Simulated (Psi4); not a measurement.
Intended: Cl4Te (SMILES Cl[Te](Cl)(Cl)Cl), singlet, geometry from GFN2-xTB (all electrons, no relativity), Psi4 1.11 with HF/STO-3G.

Input for Psi4:
```
memory 2 GB

molecule mol {
0 1
Te   -0.00534842    0.01223355
Cl    1.16596908   -1.49075955   -0.82644836
Cl    1.90421897    1.50336856    0.12041395
Cl   -1.14657041    1.44638856   -0.92639152
Cl   -1.90725777   -1.49641785    0.15416827
}

set basis sto-3g
set reference rhf
set scf_type pk

energy('scf')
print_variables()
```

What the program printed (banner, timings and long lists left out):

```
Traceback (most recent call last):
  File "psi4", line 375, in <module>
  File "<string>", line 15, in <module>
  File "site-packages/psi4/driver/molutil.py", line 285, in geometry
  File "site-packages/qcelemental/molparse/from_string.py", line 263, in from_string
  File "site-packages/qcelemental/molparse/from_string.py", line 243, in from_string
  File "site-packages/qcelemental/molparse/from_string.py", line 190, in parse_as_xyz_ish

qcelemental.exceptions.MoleculeFormatError: Unprocessable Molecule remnants under [psi4, xyz, xyz+, psi4+]:
0 1

Printing out the relevant lines from the Psithon --> Python processed input file:
    from psi4.driver.wrapper_database import database, db, DB_RGT, DB_RXN
    from psi4.driver.wrapper_autofrag import auto_fragments
    psi4_io = core.IOManager.shared_object()
    core.set_memory_bytes(2000000000)

--> mol = geometry("""
    0 1
    Te   -0.00534842    0.01223355
    Cl    1.16596908   -1.49075955   -0.82644836
    Cl    1.90421897    1.50336856    0.12041395
    Cl   -1.14657041    1.44638856   -0.92639152

!------------------------------------------------------------------!
!                                                                  !
!  Unprocessable Molecule remnants under [psi4, xyz, xyz+, psi4+]: !
! 0 1                                                              !
!                                                                  !
!------------------------------------------------------------------!
```

Task: Find the mistake and give the fix.

Result: The z coordinate of atom 1 was lost. The program stops before any SCF cycle: `qcelemental.exceptions.MoleculeFormatError: Unprocessable Molecule remnants under [psi4, xyz, xyz+, psi4+]:`. Mend: give three coordinates.
```diff
 0 1
-Te   -0.00534842    0.01223355
-Cl    1.16596908   -1.49075955   -0.82644836
-Cl    1.90421897    1.50336856    0.12041395
-Cl   -1.14657041    1.44638856   -0.92639152
-Cl   -1.90725777   -1.49641785    0.15416827
+  Te   -0.005348    0.012234    0.483277
+  Cl    1.165969   -1.490760   -0.826448
+  Cl    1.904219    1.503369    0.120414
+  Cl   -1.146570    1.446389   -0.926392
+  Cl   -1.907258   -1.496418    0.154168
 }
```
The mended run converges to -8365.44292 Eh.
